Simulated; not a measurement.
Isolated molecules relaxed with PBE0-D4/def2-TZVP; ΔE leaves out vibrations. CCSD(T)/CBS is the MP2 limit (def2-TZVPP, def2-QZVPP) plus CCSD(T) − MP2 in def2-TZVPP, frozen cores. This one scheme is used for every species, atoms too. Functionals use def2-TZVPP. B3LYP here is the variant with VWN-RPA as its local correlation; programs differ in this. Open shells (•) are unrestricted, without spin–orbit coupling. Spin–orbit coupling would lower the free atoms: a little for C, F, Si; clearly for Br. Bonds to Br are less sure, by a few kJ/mol each and by 10 to 20 or more in all where they break to atoms, as the def2 sets lack core-valence functions. Scalar relativity is left out up to krypton.

Consider the atomization: `F/C(Br)=C\[SiH3]` → Br• + 2 C• + F• + 4 H• + Si•.

Problem. What is ΔE at CCSD(T)/CBS? (Best estimate.)

Solution. The calculation gave: +32.57 eV.

Problem. What do these levels give: PBE-D4, CAM-B3LYP-D4, ωB97M-V, B2PLYP, r2SCAN, B3LYP, r2SCANh, LC-ωPBE, HF/def2-SVP, MP2/def2-TZVPP, SCS-MP2/def2-TZVPP, CCSD/CBS(def2)? (Estimate.)

Solution. Computed: PBE-D4 33.45, CAM-B3LYP-D4 32.60, ωB97M-V 32.59, B2PLYP 32.15, r2SCAN 32.74, B3LYP 32.14, r2SCANh 32.46, LC-ωPBE 32.36, HF/def2-SVP 23.38, MP2/def2-TZVPP 32.40, SCS-MP2/def2-TZVPP 32.06, CCSD/CBS(def2) 31.95 eV.

Largest T1 diagnostic among the species: 0.012.

From PBE to PBE0 (25 % exact exchange), in def2-TZVPP and without D4, ΔE moves by −0.73 eV: exact exchange takes away binding that semilocal exchange gives to molecules. In def2-TZVPP, CCSD(T) changes the Hartree–Fock value by +8.41 eV (the triples alone add +0.62 eV) and MP2 changes it by +9.14 eV; breaking electron pairs costs correlation energy, which Hartree–Fock lacks.

For atomizations the MP2-based limit and the directly extrapolated one differ by several kJ/mol either way, and by 10 to 25 for some Ge, Se and Sn compounds, so smaller differences from it don't rank the levels.

Wall-clock times of runs on species here (9 atoms): PBE-D4/def2-TZVPP single point, 1.7 s; LC-wPBE/def2-TZVPP single point, 3.1 s; CAM-B3LYP-D4/def2-TZVPP single point, 4.3 s; B97M-V/def2-TZVPP single point, 9.5 s; PBE0-D4/def2-TZVP relaxation, 22 s; PBE0-D4/def2-TZVP vibrational analysis, 2.6 min. They ran on 4 threads of Intel Xeon Platinum 8488C (where recorded). Some hosts were shared, and the program was a development build.
